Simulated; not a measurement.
A geometry relaxed with PBE0-D3(BJ)/def2-SVP, charge 0, multiplicity 1:

```xyz
16

C      0.3054    -0.6823    -0.0362
N      1.6134    -1.0948    -0.0211
H      3.5193    -0.1229     0.1075
H      2.0639     2.1577     0.2142
C     -2.0952     0.6895    -0.0222
C      2.4380    -0.0007     0.0802
H     -0.9438     2.5084     0.1390
H     -0.8665    -2.5099    -0.1987
H     -3.0191    -1.2622    -0.1850
C     -0.8796    -1.4199    -0.1252
H     -3.0558     1.2098    -0.0186
C      1.6830     1.1423     0.1328
H      1.9220    -2.0539    -0.0760
C     -0.9190     1.4184     0.0659
C     -2.0754    -0.7160    -0.1169
C      0.3094     0.7364     0.0601
```

### Question
Write the SMILES of this molecule.

### Answer
`c1ccc2[nH]ccc2c1`
